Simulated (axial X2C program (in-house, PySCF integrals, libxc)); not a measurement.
## Potential curves of HAt⁺, with spin–orbit coupling

Computed with an in-house all-electron X2C program for linear molecules (integrals from PySCF). Two-component (2c) means X2C with spin–orbit coupling and atomic mean-field two-electron Coulomb and Gaunt terms. Basis: At dyall-cv3z [12s14p10d5f1g], H dyall-v3z [6s2p1d] (cores contracted in-house); Gaussian nuclei, density fitting, unrestricted open shells. Masses: At 209.987 u, H 1.008 u.

State: Ω = 3/2 (⟨Sz⟩ = 0.51, ⟨Lz⟩ = 0.99 at PBE0). Energies in kJ/mol from the lowest point of each curve. Fits are polynomials in 1 − R0/R over 0.85 to 1.23 times the lowest point R0.

| R (Å) | PBE0 | B3LYP |
| --- | --- | --- |
| 1.5199 | 49.44 | 52.12 |
| 1.5898 | 21.06 | 22.97 |
| 1.6422 | 8.54 | 9.83 |
| 1.6946 | 1.90 | 2.57 |
| 1.7470 | 0.00 | 0.00 |
| 1.8081 | 2.49 | 1.69 |
| 1.8693 | 8.91 | 7.29 |
| 1.9479 | 21.39 | 18.67 |
| 2.0440 | 41.01 | 36.92 |
| 2.1838 | 74.18 | 68.08 |

The state is one determinant whose occupation by symmetry is held fixed; it was picked as the lowest of a PBE0 search that is not exhaustive. Density functionals use the spin component along the axis (collinear). Without a current term, density functionals place determinants with orbital angular momentum somewhat too high.

(1) Fit the PBE0 curve near its minimum: give the equilibrium distance and the harmonic wavenumber.

(2) Fit the B3LYP curve near its minimum: give the equilibrium distance and the harmonic wavenumber.

Answers

(1) At PBE0, 2c: Re = 1.745 Å, ωe ≈ 1970 cm⁻¹; Be follows as 5.52 cm⁻¹.

(2) At B3LYP, 2c: Re = 1.755 Å, ωe ≈ 1920 cm⁻¹; Be follows as 5.46 cm⁻¹.

Of two timed runs behind this (inputs of 2 atoms), the shorter needed 5.2 s of wall time and the longer 5.3 s, on one thread of Arm Neoverse V1. The hosts were shared, so the times are rough.
